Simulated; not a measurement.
Pulling on the P1–N2 bond in PN (multiplicity 1 held). Energies count from the point at 1.483 Å.


Restricted levels (R-, RO-) in cc, def2 and unpolarised 6-31G sets keep to the state of the molecule at rest. U- levels take the lowest unrestricted solution at each point, which mixes spins at long bonds. Levels need not reach the same state.

Frozen-core correlation.

Programs: an electronic-structure code with Gaussian orbitals. Values without a source in brackets are computed.

Task: One of these levels gives -8.682 eV for the energy at R = 5.931 Å. Which one is it?
A. R-CCSD(T)/cc-pV(T+d)Z
B. R-PBE/cc-pV(T+d)Z
C. U-MP2/cc-pV(T+d)Z
D. U-r2SCAN/cc-pV(T+d)Z

Result: A, R-CCSD(T)/cc-pV(T+d)Z. The others give 11.684 (R-PBE/cc-pV(T+d)Z), 5.995 (U-r2SCAN/cc-pV(T+d)Z), 4.881 (U-MP2/cc-pV(T+d)Z). The negative value is a failure of the method, not the bond's true energy: CCSD(T) on a closed-shell reference breaks down as the triple bond is pulled apart, and its curve turns over and falls below the bound molecule.

Doubts at one or more of the structures used: a restricted determinant that unrestricted orbitals would lower (R-PBE/cc-pV(T+d)Z, R-CCSD(T)/cc-pV(T+d)Z); a spin-contaminated determinant (U-r2SCAN/cc-pV(T+d)Z, U-MP2/cc-pV(T+d)Z); other coupled-cluster roots lie near (R-CCSD(T)/cc-pV(T+d)Z); T1 above 0.05 (R-CCSD(T)/cc-pV(T+d)Z).
